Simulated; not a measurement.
Geometry (Å), basis def2-TZVPD:
```xyz
11

Si     1.99334     0.06747     0.16308
C      0.17802     0.05141     0.02183
C     -0.78892     1.12717     0.12010
C     -2.08276     0.66840    -0.05216
O     -1.89460    -0.74353    -0.26372
C     -0.58351    -1.05909    -0.21405
H      2.50141     0.56555     1.47897
H      2.67878     0.93707    -0.84279
H      2.58230    -1.29476    -0.00991
H     -0.53799     2.16370     0.30513
H     -0.31143    -2.09523    -0.35906
```

Output of a run of the program:

```
Functional definition: wB97X-V
integrals: 0.32 GiB planned
1419 factors; their error is unknown
integrals: 0.36 GiB planned
486 factors; integrals over basis functions are off by at most 2.1e-5 eV
0.53 GiB of the device are held for the grids
1.95 GiB of device memory are held for the factors and their scratch space
mean field: 1.97 GiB planned
mean field evaluation 1: about -14149.3323 eV, gradient 3.1e1 eV
mean field evaluation 2: about -14150.3600 eV, gradient 2.6e1 eV
mean field evaluation 4: about -14151.9652 eV, gradient 2.6e0 eV
mean field evaluation 8: about -14151.9936 eV, gradient 9.3e-2 eV
mean field evaluation 16: about -14151.9873 eV, gradient 4.6e-4 eV
mean field -14151.98734804 eV, -520.0759424787 hartree, gradient 6.8e-5 eV, S^2 0.000000; 0 other end points of the search recorded, 0 dependent functions left out
the calculation of the forces begins
reference -14151.98734519 eV, -520.0759423741 hartree; 26, 26 occupied and 250, 250 virtual orbitals, 1419 factors
Total energy: -14151.98734519 eV, -520.0759423741 hartree
Atom 0 at     1.993341     0.067467     0.163077 Å, force     0.088384     0.024954     0.010745 eV/Å
Atom 1 at     0.178021     0.051411     0.021827 Å, force    -0.140837    -0.212833    -0.044816 eV/Å
Atom 2 at    -0.788923     1.127174     0.120096 Å, force    -0.116612    -0.104932    -0.025699 eV/Å
Atom 3 at    -2.082762     0.668404    -0.052157 Å, force     0.174956    -0.216765    -0.021320 eV/Å
Atom 4 at    -1.894604    -0.743535    -0.263716 Å, force     0.117010     0.091605     0.023597 eV/Å
Atom 5 at    -0.583505    -1.059086    -0.214048 Å, force    -0.104631     0.441712     0.062688 eV/Å
Atom 6 at     2.501411     0.565551     1.478972 Å, force    -0.008995     0.006870     0.035188 eV/Å
Atom 7 at     2.678782     0.937071    -0.842785 Å, force    -0.003843     0.017660    -0.032243 eV/Å
Atom 8 at     2.582297    -1.294763    -0.009908 Å, force    -0.018647    -0.048626    -0.009205 eV/Å
Atom 9 at    -0.537993     2.163703     0.305128 Å, force     0.007351     0.117021     0.019287 eV/Å
Atom 10 at    -0.311430    -2.095233    -0.359064 Å, force     0.005863    -0.116666    -0.018221 eV/Å
Dipole moment:     1.328855    -0.476867     0.025212 e Å
```

Problem. Write an input that produces this run.

Solution. Several could match; the one computed here: 
Input:
```yaml
crystal:
  periodic: [false, false, false]
  atoms:
    - {symbol: Si, position_ang: [1.99334124, 0.06746670, 0.16307749]}
    - {symbol: C, position_ang: [0.17802073, 0.05141081, 0.02182651]}
    - {symbol: C, position_ang: [-0.78892294, 1.12717356, 0.12009645]}
    - {symbol: C, position_ang: [-2.08276179, 0.66840373, -0.05215737]}
    - {symbol: O, position_ang: [-1.89460375, -0.74353464, -0.26371645]}
    - {symbol: C, position_ang: [-0.58350502, -1.05908586, -0.21404820]}
    - {symbol: H, position_ang: [2.50141086, 0.56555148, 1.47897167]}
    - {symbol: H, position_ang: [2.67878196, 0.93707094, -0.84278541]}
    - {symbol: H, position_ang: [2.58229708, -1.29476262, -0.00990829]}
    - {symbol: H, position_ang: [-0.53799300, 2.16370266, 0.30512806]}
    - {symbol: H, position_ang: [-0.31143015, -2.09523254, -0.35906356]}
basis:
  gaussian:
    orbitals: def2-TZVPD
hamiltonian:
  xc: {name: wB97X-V}
total_charge: -1
output: {forces: true}
```
